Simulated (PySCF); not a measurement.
Ga(H)(OH)2(OH2) (GaH5O3), SMILES O.[OH][GaH][OH] (of its parts, which are bonded in the computed structure), neutral, multiplicity 1. Atoms are numbered in the order given.

```xyz
9

Ga     0.3118     0.3660     0.0000
H      1.7438     0.9819     0.0000
O     -0.7261     0.2313     1.4834
H     -0.4451     0.7337     2.2521
O     -0.7261     0.2313    -1.4834
H     -0.4451     0.7337    -2.2521
O      0.2283    -1.7470     0.0000
H     -0.3641    -1.7592    -0.7748
H     -0.3641    -1.7592     0.7748
```

The structure is a stationary point at PBE0-D3(BJ)/def2-SVP. The structure was generated by enumeration; whether it is a known compound was not checked. One conformer was computed; it need not be the lowest.

Two levels are set side by side: PBE/pcSseg-1 (PySCF) and HF/pcSseg-1 (PySCF). GIAO shifts against H2O (¹⁷O), TMS (¹H) at the same level; non-relativistic, no solvent, atoms listed together averaged. Differences are taken from unrounded values.

```csv
quantity,HF
δ(¹H) of H2 (ppm),4.38
"δ(¹⁷O) of O3, O5 (ppm)",11.9
"δ(¹H) of H4, H6 (ppm)",1.24
δ(¹⁷O) of O7 (ppm),51.3
"δ(¹H) of H8, H9 (ppm)",4.96
```

Problem. What does PBE give, and how far is it from HF? (Estimate from the structure and the level; the computed values follow.)

Solution. 
```json
[
 {"quantity": "δ(¹H) of H2 (ppm)", "PBE": "5.64", "PBE minus HF": "1.26"},
 {"quantity": "δ(¹⁷O) of O3, O5 (ppm)", "PBE": "61.9", "PBE minus HF": "50.0"},
 {"quantity": "δ(¹H) of H4, H6 (ppm)", "PBE": "1.72", "PBE minus HF": "0.48"},
 {"quantity": "δ(¹⁷O) of O7 (ppm)", "PBE": "82.1", "PBE minus HF": "30.8"},
 {"quantity": "δ(¹H) of H8, H9 (ppm)", "PBE": "3.77", "PBE minus HF": "-1.18"}
]
```

Rough cost on one machine, each run with all the roots and properties that it gave: HF against PBE within a factor of 2.
